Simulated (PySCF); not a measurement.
Work out the structure from these simulated measurements.

Formula: C6H6O2.

| Property | Result |
| --- | --- |
| UV, first state | lowest singlet excitation: 4.20 eV (295 nm, f = 0.011) [TDDFT PBE0/def2-SVPD] |
| Polarisability | 75.9 au [PBE0/def2-SVPD] |
| NMR, other nuclei | isotropic shieldings of nuclei other than C and H, by class: -100 (1 O), 104 (1 O) ppm [GIAO PBE0/pcSseg-1] |
| Rotational structure | rotational constants A, B, C: 5.662, 1.343, 1.126 GHz [GFN2-xTB] |
| Triplet | lowest triplet excitation (Tamm–Dancoff): 3.20 eV [TDA PBE0/def2-SVPD] |
| 13C NMR | chemical shifts (computed TMS as zero) by class: 174.3 (1 C), 145.1 (1 C), 131.8 (1 C), 112.9 (1 C), 108.9 (1 C), 23.9 (1 C) ppm [GIAO PBE0/pcSseg-1] |
| Dipole | 1.56 D [PBE0/def2-SVPD] |
| UV, strongest line | among the 6 lowest singlet transitions: S2 at 5.33 eV (233 nm, f = 0.135) [TDDFT PBE0/def2-SVPD] |

Gas-phase values; electronic properties from PySCF, density fitting. Levels stand in brackets. The structure is a single GFN2-xTB conformer in the gas phase; no vibrational or solvent corrections. Each NMR value is the plain mean over a class of atoms that symmetry, rotation or inversion makes alike.

Question: Give a SMILES that accounts for the data.

Answer: Numbering: `[CH3:1][C:2](=[O:3])[O:4][CH:5]=[C:6]1[CH:7]=[CH:8]1`. Its formula, C6H6O2, gives 4 degrees of unsaturation: 1 ring and 3 π bonds in the structure found. 6 carbons fall into 6 classes; from least to most shielded: ester carbonyl carbon [C2] (174.3 ppm), alkene CH carbon [C7] (145.1 ppm), alkene CH carbon [C8] (131.8 ppm), fully substituted alkene carbon [C6] (112.9 ppm), vinylic carbon bearing oxygen [C5] (108.9 ppm), methyl carbon next to a carbonyl [C1] (23.9 ppm). The other shieldings belong to: -100 ppm, ester carbonyl oxygen [O3]; 104 ppm, ester single-bonded oxygen [O4]. S1 is mainly HOMO→LUMO (weight 0.99); the largest Löwdin shares of the orbital it empties are 0.32 on the vinylic carbon bearing oxygen, 0.23 on the fully substituted alkene carbon, 0.13 on the ester single-bonded oxygen and 0.11 on an alkene CH carbon, of the orbital it fills 0.40 on an alkene CH carbon, 0.39 on an alkene CH carbon, 0.07 on the fully substituted alkene carbon and 0.07 on a vinylic hydrogen. The optimised geometry has point group C1 and is an asymmetric top. Structure: `CC(=O)OC=C1C=C1`. Computed isomers that give other values at the same levels: `CC(=O)c1ccoc1` (rotational constant A: 4.959 GHz; this holds for the one conformer computed); `CC(=O)c1ccco1` (rotational constant A: 4.880 GHz; this holds for the one conformer computed); `CCC#CC(=O)C=O` (13C chemical shifts (computed TMS as zero) by class: 195.7 (1 C), 180.0 (1 C), 119.5 (1 C), 83.9 (1 C), 16.5 (1 C), 15.9 (1 C) ppm). The assignments are read from this structure; whether some other isomer fits the data as well wasn't checked.

Shape of the structure used: `[CH3:1][C:2](=[O:3])[O:4][CH:5]=[C:6]1[CH:7]=[CH:8]1`: C1–C2–O4–C5 180°, C2–O4–C5–C6 31°.

Cost: 5 timed runs behind this (inputs of 14 atoms) took 18 to 78 s of wall time each (median 32 s), on one thread of Arm Neoverse V1 or Intel Xeon at 2.5 GHz (where recorded). For example: TDDFT PBE0/def2-SVPD, 28 s; PBE0/pcSseg-1 NMR shielding (2 runs), 18 to 78 s each. This isn't a like-for-like benchmark. Some hosts were shared with other jobs.
